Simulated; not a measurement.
Reactions of CH6FNSi2 (`FC1([SiH3])N[SiH2]1`).

Computed with an electronic-structure code on PBE0-D4/def2-TZVP structures; ΔE is electronic, products minus reactants. CCSD(T)/CBS adds triple-zeta CCSD(T) − MP2 to the extrapolated MP2 energy (def2 sets, frozen cores). This one scheme is used for every species. DFT in def2-TZVPP. For Ge outer-core shells are correlated without core-valence functions, which leaves a few kJ/mol of doubt a bond. Scalar relativity is left out up to krypton. One conformer a species, not always the lowest.

```json
{"reaction": "`FC1([SiH3])N[SiH2]1` + `C[O][GeH]([OH])[Cl]` → `C[O][GeH]([Cl])[O][SiH3]` + `FC1N[SiH2]1`", "ωB97X-V (kcal/mol)": "-26.1"}
{"reaction": "`FC1([SiH3])N[SiH2]1` + `C[NH][AlH][OH]` → `C[NH][AlH][O][SiH3]` + `FC1N[SiH2]1`", "ωB97X-V (kcal/mol)": "-29.0"}
{"reaction": "`FC1([SiH3])N[SiH2]1` + `O[Si]1(O)CO1` → `O[Si]1(O[SiH3])CO1` + `FC1N[SiH2]1`", "ωB97X-V (kcal/mol)": "-26.3"}
{"reaction": "`FC1([SiH3])N[SiH2]1` + `NB(O)O` → `NB(O)O[SiH3]` + `FC1N[SiH2]1`", "ωB97X-V (kcal/mol)": "-23.5"}
{"reaction": "`FC1([SiH3])N[SiH2]1` + `N[SiH](Cl)Cl` → `[SiH3]N[SiH](Cl)Cl` + `FC1N[SiH2]1`", "ωB97X-V (kcal/mol)": "-14.6"}
{"reaction": "`FC1([SiH3])N[SiH2]1` + `[SiH3]SS` → `[SiH3]SS[SiH3]` + `FC1N[SiH2]1`", "ωB97X-V (kcal/mol)": "-15.8"}
```

Q: Give the CCSD(T)/CBS values in the same order. (Best estimate.)

A: the program gave: -26.1, -28.7, -26.3, -23.4, -14.7, -16.4 kcal/mol.

Largest T1 diagnostic: 0.014, for `FC1([SiH3])N[SiH2]1`.

Wall-clock times of runs on species here (7 to 13 atoms): PBE0-D4/def2-TZVPP single point (14 runs), 2.2 to 6 s each on 2 to 4 threads, plus one NVIDIA H100 GPU for 2 of the runs; PBE0-D4/def2-TZVP vibrational analysis (9 runs), 71 s to 3.1 min each on 2 to 4 threads. They ran on various AMD EPYC, Arm Neoverse and Intel Xeon processors (where recorded). Some hosts and some GPUs were shared with other jobs. The program was a development build.
